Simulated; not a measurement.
`FC[SiH](F)[AlH2]` + `OC=S` → `[AlH2][O]C=S` + `FC[SiH2]F`  (cleavage of the Al–Si bond)

Computed with an electronic-structure code on PBE0-D4/def2-TZVP structures; ΔE is electronic, products minus reactants. CCSD(T)/CBS adds triple-zeta CCSD(T) − MP2 to the extrapolated MP2 energy (def2 sets, frozen cores). This one scheme is used for every species. DFT in def2-TZVPP. One conformer a species, not always the lowest.

`FC[SiH](F)[AlH2]`:

```xyz
10

F    -1.941   -1.269   -1.483
C    -0.684   -0.745   -1.211
Si   -0.642    0.172    0.444
F    -1.580    1.478    0.328
Al    1.667    0.798    1.091
H    -0.404   -0.087   -2.042
H     0.037   -1.572   -1.188
H    -1.277   -0.727    1.451
H     2.004    2.240    1.658
H     2.820   -0.288    0.952
```

`OC=S`:

```xyz
5

O    -0.630    0.513   -0.595
C     0.112   -0.126    0.307
S    -0.231   -0.176    1.875
H    -0.242    0.413   -1.473
H     0.991   -0.624   -0.115
```

`[AlH2][O]C=S`:

```xyz
7

Al   -0.685   -1.137   -0.557
O     0.137   -0.174    0.615
C     0.649    1.041    0.573
S     1.392    1.776    1.800
H    -0.899   -0.493   -1.981
H    -1.126   -2.557   -0.056
H     0.532    1.544   -0.395
```

`FC[SiH2]F`:

Z-matrix (Å, degrees):
```
C
Si 1 1.881
F 1 1.389 2 111.3
H 1 1.097 2 109.9 3 -120.2
H 1 1.096 2 111.2 3 121.0
F 2 1.598 1 109.8 3 -69.4
H 2 1.485 1 108.3 3 172.6
H 2 1.481 1 110.8 3 50.0
```

| level | ΔE (eV) |
| --- | --- |
| r2SCANh-D4 | -1.53 |
| PBE-QIDH | -1.54 |
| PBE | -1.30 |
| RPA@PBE/def2-TZVPP | -1.56 |

(1) What does CCSD(T)/CBS give? (An estimate is asked.)

(2) What do rigid-rotor, harmonic-oscillator terms from PBE0-D4/def2-TZVP frequencies (298.15 K, 1 bar) make of the CCSD(T)/CBS value? (Best estimate.)

Largest T1 diagnostic among the species: 0.018.

Results:

(1) Computed: -1.57 eV. The listed levels differ from it by 0.04, 0.03, 0.27, 0.01 eV.

(2) Computed: ΔZPE = -0.06 eV, ΔH = -1.64 eV, ΔS = -4 J/(mol·K), ΔG = -1.63 eV.

In def2-TZVPP, CCSD(T) changes the Hartree–Fock value by +0.19 eV (the triples alone add +0.02 eV) and MP2 changes it by +0.08 eV. Leaving LDA and LC-ωPBE aside and taking each functional with its dispersion term where it has one, the values, not all of them listed here, spread over 0.37 eV, from BHLYP-D4 to PBE-D4. LDA lies −0.03 eV from PBE without D4.

CCSD(T)/CBS has its own doubt, a few kJ/mol and more with outer-core shells, so smaller differences from it don't rank the levels.

Wall times of runs on species here (5 to 10 atoms): LC-wPBE/def2-TZVPP single point (4 runs), 1 to 2.7 s each; BHLYP-D4/def2-TZVPP single point (4 runs), 1.1 to 2.9 s each; PBE0-D4/def2-TZVPP single point (4 runs), 1.1 to 3.2 s each; r2SCANh-D4/def2-TZVPP single point (4 runs), 1.6 to 6 s each; CCSD(T)/def2-TZVPP single point (4 runs), 5 s to 2.1 min each; PBE0-D4/def2-TZVP vibrational analysis (4 runs), 22 s to 1.7 min each. They ran on 2 to 4 threads of various AMD EPYC, Arm Neoverse and Intel Xeon processors (where recorded). Some hosts were shared with other jobs. The program was a development build.
